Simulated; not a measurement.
The iodine ion I2+, configuration [Kr] 4d10 5s2 5p3.

All-electron calculation, scalar-relativistic Kohn-Sham, BLYP, spin-polarised, spherical densities, finite nucleus; open shells are filled with parallel spins first (spin-orbit coupling, left out, can overturn this in heavy ions); Fermi nuclear charge, rms radius 4.75 fm. Program: a radial shooting solver on a logarithmic mesh with Libxc functionals.

Energy parts (eV):
part                       energy
total                 -193629.785
kinetic                203241.901
electron-nucleus      -467470.000
Hartree                 75526.902
exchange-correlation    -4928.587

Orbitals (lengths in bohr, moments of r in powers of bohr; r(max) is where P^2 peaks; r(90%) holds 90 % of the orbital's charge):
| orbital | occ. | eigenvalue (eV) | r(max) | r(90%) | <r^4> | <r^2> |
|---|---|---|---|---|---|---|
| 1s up | 1 | -33007.69 | 0.01754 | 0.0490 | 2.642e-06 | 0.001005 |
| 1s down | 1 | -33007.57 | 0.01754 | 0.0490 | 2.642e-06 | 0.001005 |
| 2s up | 1 | -5116.995 | 0.09912 | 0.181 | 0.0004502 | 0.01619 |
| 2s down | 1 | -5116.940 | 0.09912 | 0.181 | 0.0004502 | 0.01619 |
| 2p up | 3 | -4595.381 | 0.07947 | 0.167 | 0.0003254 | 0.01282 |
| 2p down | 3 | -4595.283 | 0.07947 | 0.167 | 0.0003254 | 0.01282 |
| 3s up | 1 | -1048.619 | 0.2857 | 0.462 | 0.01934 | 0.1128 |
| 3s down | 1 | -1048.516 | 0.2857 | 0.462 | 0.01934 | 0.1128 |
| 3p up | 3 | -879.5864 | 0.2794 | 0.468 | 0.02032 | 0.1130 |
| 3p down | 3 | -879.4688 | 0.2794 | 0.468 | 0.02031 | 0.1130 |
| 3d up | 5 | -626.2494 | 0.2317 | 0.453 | 0.01775 | 0.09859 |
| 3d down | 5 | -626.1367 | 0.2317 | 0.453 | 0.01774 | 0.09858 |
| 4s up | 1 | -200.5816 | 0.6801 | 1.07 | 0.5633 | 0.6183 |
| 4s down | 1 | -200.3338 | 0.6803 | 1.07 | 0.5620 | 0.6180 |
| 4p up | 3 | -147.5741 | 0.7145 | 1.16 | 0.7794 | 0.7147 |
| 4p down | 3 | -147.3189 | 0.7147 | 1.16 | 0.7741 | 0.7133 |
| 4d up | 5 | -70.3279 | 0.7775 | 1.41 | 1.693 | 0.9935 |
| 4d down | 5 | -69.9421 | 0.7774 | 1.39 | 1.639 | 0.9815 |
| 5s up | 1 | -36.6724 | 1.677 | 2.70 | 22.99 | 3.949 |
| 5s down | 1 | -34.6479 | 1.660 | 2.71 | 23.37 | 3.951 |
| 5p up | 3 | -25.1484 | 1.931 | 3.20 | 44.87 | 5.449 |
| 5p down | 0 | -23.1024 | 1.925 | 3.28 | 49.42 | 5.650 |
| 6s up | 0 | -11.1209 | 4.014 | 6.15 | 619.3 | 20.89 |

The highest occupied level is 5p up at -25.148 eV. The electron density at the nucleus is 2.571e+05 e/bohr^3 (large components only). Spin moment in Bohr magnetons: 3. Summed over all electrons, <r^2> = 41.64 bohr^2, which gives a Langevin (diamagnetic) susceptibility term of -33 x 10^-6 cm^3/mol.

The calculation behind this needed 0.2 s (wall time) on one thread (processor not recorded).
